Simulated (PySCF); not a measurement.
**Computed structure and properties of [ThON]−**

System: [ThON]− (singlet); start: displaced along the imaginary mode (Cs). Method: PySCF 2.14.0, RKS PBE, Th Stuttgart RSC 1997 with ECP60, O def2-SVP, N def2-SVP; non-relativistic Hamiltonian with scalar-relativistic core potentials where named; density fitting; no spin-orbit coupling.

Input of the relaxation:

```python
mol = gto.M(atom='''
Th    -0.02930     0.00082    -0.02131
O      0.20621    -0.00581     1.97555
N      0.24990    -0.00704    -1.90347''',
    basis={'Th': 'Stuttgart RSC 1997', 'O': 'def2-SVP', 'N': 'def2-SVP'},
    ecp={'Th': 'Stuttgart RSC 1997'},
    charge=-1, spin=0)
mf = dft.RKS(mol, xc='PBE')
mf.grids.atom_grid = (50, 194)  # f atoms: unpruned, at least (60, 302)
mf = mf.density_fit()  # fitting sets: Th AutoAux, O def2-universal-JKFIT, N def2-universal-JKFIT
mf.conv_tol = 1e-08; mf.max_cycle = 55
mf.kernel(dm0)  # dm0: converged density of the start geometry
# quasi-Newton relaxation in Cartesian coordinates to a largest gradient under 0.00045 Eh/bohr, steps kept in the point group
```

Run from Python with OMP_NUM_THREADS=2; the lines above give its settings. Where DIIS fails, smearing, a level shift and second-order steps follow.
It took 3.8 min on 2 threads of Arm Neoverse V2, on a shared host, from the converged density of the start.

Course of the relaxation:

| step | energy above end (eV) | largest force component within the symmetry (eV/Å) |
| --- | --- | --- |
| 0 | 0.2897 | 0.635 |
| 1 | 0.2710 | 0.280 |
| 2 | 0.2291 | 0.550 |
| 3 | 0.0532 | 0.693 |
| 4 | 0.0270 | 0.833 |
| 5 | 0.0175 | 0.721 |
| 6 | 0.0147 | 0.525 |
| 7 | 0.0147 | 0.582 |
| 11 | 0.0123 | 0.398 |
| 12 | 0.0089 | 0.247 |
| 13 | 0.0046 | 0.195 |
| 14 | 0.0006 | 0.131 |
| 15 | 0.0000 | 0.027 |
| 16 | 0.0000 | 0.007 |
(The steps between are left out.)

Relaxed geometry (Cs):

```xyz
3

Th   -0.5324    0.0150   -0.0207
O     0.4506   -0.0127    1.6925
N     0.5086   -0.0143   -1.6211
```

```tsv
contact	Å
Th1–O2 (O)	1.975
Th1–N3 (N)	1.909
```

On the finer grid (75, 302):

```json
{"HOMO": "1.37 eV", "LUMO": "1.49 eV", "Dipole about the centre of mass": "7.12 D", "Set of Mulliken populations of Th1 outside the core potential": "s 4.28, p 12.30, d 12.49, f 1.13", "D3(BJ) dispersion energy (not in the energies)": "-0.060 eV"}
```

```csv
atom,Mulliken (e),Löwdin (e),spin (e)
Th1,-0.20,-1.00,0.00
O2,-0.48,-0.04,0.00
N3,-0.32,0.04,0.00
```

The gap is small, and the closed shell wasn't tested for a lower spin-broken solution. The highest filled level lies above zero, as often for anions with such functionals and bases; it isn't the detachment energy.

A rough frequency check found all modes real, so this is a minimum.

Rigid scan of O along the line from its metal:

| distance to O2 (Å) | energy (eV) |
| --- | --- |
| 1.68 | 1.758 |
| 1.78 | 3.285 |
| 1.88 | 0.149 |
| 1.98 | 0.000 |
| 2.08 | 0.111 |
| 2.18 | 0.388 |
| 2.38 | 1.199 |
| 2.68 | 2.564 |
| 3.08 | 4.125 |

Rigid scan of N along the line from its metal:

distance to N3 (Å), energy (eV) and a bar:
```
     1.61      2.228 ##########################
     1.71      0.826 ##########
     1.81      0.173 ##
     1.91      0.000 
     2.01      0.119 #
     2.11      0.361 ####
     2.31      1.128 #############
     2.61      2.524 ##############################
```

One start shape was tried, so this needn't be the lowest isomer.
